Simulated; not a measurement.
The numbers below are computed, except where a source is named.
Ba, 56 electrons, occupied as [Xe] 6s2. Level of theory: scalar-relativistic Kohn-Sham, LDA (Slater exchange, VWN5 correlation), spin-unpolarised, spherical densities, finite nucleus; Fermi nuclear charge, rms radius 4.8378 fm (a radial shooting solver on a logarithmic mesh with Libxc functionals).

Unscreened Slater integrals over Kohn-Sham orbitals (hartree). Empty in this configuration: 5d.

integral       value
F0(6s,6s)    0.19102
F0(6s,5p)    0.23881
G1(6s,5p)   0.017659
F0(6s,5s)    0.24242
G0(6s,5s)  0.0093561
F0(6s,4d)    0.25291
G2(6s,4d)  0.0060607
F0(6s,5d)    0.21318
G2(6s,5d)   0.076237
F0(5p,5p)    0.46901
F2(5p,5p)    0.25157
F0(5p,5s)    0.50390
G1(5p,5s)    0.33473
F0(5p,4d)    0.58831
F2(5p,4d)    0.16620
G1(5p,4d)   0.048467
G3(5p,4d)   0.046535
F0(5p,5d)    0.32230
F2(5p,5d)    0.13725
G1(5p,5d)    0.14885
G3(5p,5d)   0.090710
F0(5s,5s)    0.55005
F0(5s,4d)    0.67272
G2(5s,4d)   0.077220
F0(5s,5d)    0.33223
G2(5s,5d)   0.085921
F0(4d,4d)     1.1251
F2(4d,4d)    0.57150
F4(4d,4d)    0.38122
F0(4d,5d)    0.35359
F2(4d,5d)   0.055170
F4(4d,5d)   0.021311
G0(4d,5d)   0.011199
G2(4d,5d)   0.013243
G4(4d,5d)   0.010817
F0(5d,5d)    0.25948
F2(5d,5d)    0.12755
F4(5d,5d)   0.081802

Cost: the run behind this needed 8.2 s on one thread (processor not recorded).
